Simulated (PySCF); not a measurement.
C₄H₁₀B, charge +1, singlet, at a GFN2-xTB geometry (a state made from the parent by changing its charge), with bond 7-1 at 1.6 times its length; PBE0/STO-3G (PySCF).

Input for PySCF:
```python
from pyscf import gto, scf, dft

mol = gto.M(
    atom='''
C     2.55840311   -0.08190363    0.34384352
C     1.34315519    0.10616801   -0.61063725
B    -0.00011712    0.05046448    0.00459779
C    -1.34337347   -0.01211733    0.61920615
C    -2.55814294   -0.03019330   -0.35405660
H     2.51946578   -1.04999294    0.83293452
H     4.02334492    0.01326501   -0.58408925
H     2.57696127    0.69404291    1.10247809
H     1.48421289    1.06484087   -1.13195601
H     1.42909721   -0.65663692   -1.39929876
H    -1.48862428    0.83589983    1.30513126
H    -1.42547220   -0.90527514    1.25699397
H    -3.47375237   -0.08071644    0.22671747
H    -2.51495455   -0.89376601   -1.01002913
H    -2.58059119    0.86998213   -0.95998079
''',
    basis='sto-3g',
    charge=1,
    verbose=4,
)

mf = dft.RKS(mol)
mf.xc = 'pbe0'
mf.diis = False
mf.damp = 0.6
mf.diis_start_cycle = 200
mf.max_cycle = 150
mf.kernel()
mf.analyze()
```

**Question.** Write the output that PySCF gives for this input, abridged.

**Answer.** 
```
PySCF version 2.14.0

[INPUT] verbose = 4
[INPUT] num. atoms = 15
[INPUT] num. electrons = 38
[INPUT] charge = 1
[INPUT] spin (= nelec alpha-beta = 2S) = 0
[INPUT] symmetry False subgroup None
[INPUT] Mole.unit = angstrom
[INPUT] Symbol           X                Y                Z      unit          X                Y                Z       unit  Magmom
[...]
nuclear repulsion = 152.239639629423
number of shells = 25
number of NR pGTOs = 105
number of NR cGTOs = 35
basis = sto-3g
ecp = {}

******** <class 'pyscf.dft.rks.RKS'> ********
method = RKS
initial guess = minao
damping factor = 0.6
level_shift factor = 0
DIIS disabled
SCF conv_tol = 1e-09
SCF conv_tol_grad = None
SCF max_cycles = 150
direct_scf = True
direct_scf_tol = 1e-13
XC library pyscf.dft.libxc version 7.1.2
    S. Lehtola, C. Steigemann, M. J. T. Oliveira, and M. A. L. Marques,  SoftwareX 7, 1–5 (2018)
XC functionals = pbe0
    C. Adamo and V. Barone,  J. Chem. Phys. 110, 6158 (1999)
    M. Ernzerhof and G. E. Scuseria,  J. Chem. Phys. 110, 5029 (1999)
radial grids:
    Treutler-Ahlrichs [JCP 102, 346 (1995); DOI:10.1063/1.469408] (M4) radial grids

becke partition: Becke, JCP 88, 2547 (1988); DOI:10.1063/1.454033
pruning grids: <function nwchem_prune>
grids dens level: 3
symmetrized grids: False
atomic radii adjust function: <function treutler_atomic_radii_adjust>
small_rho_cutoff = 0
Set gradient conv threshold to 3.16228e-05
Initial guess from minao.
tot grids = 168600
init E= -180.840582028891
[...]
cycle= 1 E= -180.480795417128  delta_E= 0.36  |g|= 0.278  |ddm|= 4.46
[...]
cycle= 2 E= -180.50945022048  delta_E= -0.0287  |g|= 0.097  |ddm|= 0.308
[...]
cycle= 3 E= -180.512749217698  delta_E= -0.0033  |g|= 0.0408  |ddm|= 0.104
[...]
cycle= 4 E= -180.513286686015  delta_E= -0.000537  |g|= 0.0222  |ddm|= 0.0396
[...]
cycle= 5 E= -180.513441381621  delta_E= -0.000155  |g|= 0.0132  |ddm|= 0.0206
[...]
cycle= 6 E= -180.513496229968  delta_E= -5.48e-05  |g|= 0.00809  |ddm|= 0.0122
[...]
cycle= 7 E= -180.513516782101  delta_E= -2.06e-05  |g|= 0.00501  |ddm|= 0.00748
[...]
cycle= 8 E= -180.513524659102  delta_E= -7.88e-06  |g|= 0.00313  |ddm|= 0.00465
[...]
cycle= 9 E= -180.513527721593  delta_E= -3.06e-06  |g|= 0.00196  |ddm|= 0.0029
[...]
cycle= 10 E= -180.513528925085  delta_E= -1.2e-06  |g|= 0.00124  |ddm|= 0.00183
[...]
cycle= 11 E= -180.513529402024  delta_E= -4.77e-07  |g|= 0.00078  |ddm|= 0.00115
[...]
cycle= 12 E= -180.513529592294  delta_E= -1.9e-07  |g|= 0.000494  |ddm|= 0.00073
[...]
cycle= 13 E= -180.513529668602  delta_E= -7.63e-08  |g|= 0.000313  |ddm|= 0.000463
[...]
cycle= 14 E= -180.513529699336  delta_E= -3.07e-08  |g|= 0.000199  |ddm|= 0.000294
[...]
cycle= 15 E= -180.513529711755  delta_E= -1.24e-08  |g|= 0.000126  |ddm|= 0.000187
[...]
cycle= 16 E= -180.513529716787  delta_E= -5.03e-09  |g|= 8.03e-05  |ddm|= 0.000119
[...]
cycle= 17 E= -180.51352971883  delta_E= -2.04e-09  |g|= 5.11e-05  |ddm|= 7.62e-05
[...]
cycle= 18 E= -180.513529719662  delta_E= -8.32e-10  |g|= 3.26e-05  |ddm|= 4.87e-05
[...]
cycle= 19 E= -180.513529720001  delta_E= -3.38e-10  |g|= 2.07e-05  |ddm|= 3.11e-05
[...]
Extra cycle  E= -180.513529720232  delta_E= -2.31e-10  |g|= 2.01e-06  |ddm|= 4.96e-05
converged SCF energy = -180.513529720232
**** SCF Summaries ****
Total Energy =                        -180.513529720231787
Nuclear Repulsion Energy =             152.239639629422555
One-electron Energy =                 -535.072919288552725
Two-electron Energy =                  202.319749938898383
Two-electron Coulomb Energy =          231.165970611676386
DFT Exchange-Correlation Energy =      -28.846220672778010
HOMO-LUMO gap [eV] =                     5.392201875204718
**** MO energy ****
[...]
 ** Mulliken pop on meta-lowdin orthogonal AOs  **
 ** Mulliken pop  **
[...]
 ** Mulliken atomic charges  **
charge of    0C =     -0.07203
charge of    1C =     -0.16971
charge of    2B =      0.51486
charge of    3C =     -0.16360
charge of    4C =     -0.11562
charge of    5H =      0.06938
charge of    6H =      0.08218
charge of    7H =      0.06954
charge of    8H =      0.13561
charge of    9H =      0.13565
charge of   10H =      0.13395
charge of   11H =      0.13375
charge of   12H =      0.09171
charge of   13H =      0.07707
charge of   14H =      0.07726

WARN: System has nonzero charge 1; the dipole moment is origin-dependent.
Location of origin: [0. 0. 0.]

Dipole moment(X, Y, Z, Debye):  0.35626,  0.16681, -0.05566
```
